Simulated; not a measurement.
Task: Coulomb parameter of the 4f shell of the europium ion Eu2+ in the model configuration [Xe] 4f6 6p1, as a second difference U = [E(n + 1) + E(n - 1) - 2 E(n)] / (1)^2 with all orbitals relaxed. "Bare": the charge of the atom changes with n. "Screened": the 6p shell takes up the change at fixed total charge, which measures U(4f,4f) + U(6p,6p) - 2 U(4f,6p). Calculated with a radial shooting solver on a logarithmic mesh with Libxc functionals: Dirac Kohn-Sham, BLYP, spin-unpolarised, spherical densities, point nucleus; open shells are shared between the two j in proportion to 2j + 1. Estimate both.

Result: U(bare) = 17.160 eV, U(screened by 6p) = 8.458 eV.

Cost: 5 timed runs behind this took 0.16 to 0.18 s of wall time each (median 0.16 s), on one thread (processor not recorded).
